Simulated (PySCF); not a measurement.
## Excitation energy of Rn by level of theory

Rn [Rn] (1S) → Rn [Xe] 4f14 5d10 6s1 6p6 7s1 (3S), as a difference of total energies. All numbers are calculated (PySCF 2.14, the spin-free X2C one-electron Hamiltonian (Gaussian nucleus), in aug-cc-pwCVTZ-DK3 with one added diffuse shell each of s, d, f type (12s10p9d6f1g, 138 functions)). Correlated levels: valence: [Xe] 4f14 5d10 frozen; valence and next inner shell: [Kr] 4d10 4f14 frozen. The calculations carry no spin-orbit coupling.

```json
{"method": "UHF", "excitation energy (cm⁻¹)": "196870"}
{"method": "LDA", "excitation energy (cm⁻¹)": "180840"}
{"method": "PBE", "excitation energy (cm⁻¹)": "179330"}
{"method": "PBE0", "excitation energy (cm⁻¹)": "185590"}
{"method": "r2SCAN", "excitation energy (cm⁻¹)": "184890"}
{"method": "MP2 (valence)", "excitation energy (cm⁻¹)": "186530"}
{"method": "SCS-MP2 (valence)", "excitation energy (cm⁻¹)": "185090"}
{"method": "MP2 (valence and next inner shell)", "excitation energy (cm⁻¹)": "181490"}
{"method": "SCS-MP2 (valence and next inner shell)", "excitation energy (cm⁻¹)": "180360"}
```

The upper state lies above the first ionisation limit, where it may autoionise and the basis confines it. A Rydberg-like electron needs more diffuse functions than a valence basis has.

The promoted electron is Rydberg-like, and one or two diffuse shells describe it only roughly, which tends to raise the upper state.
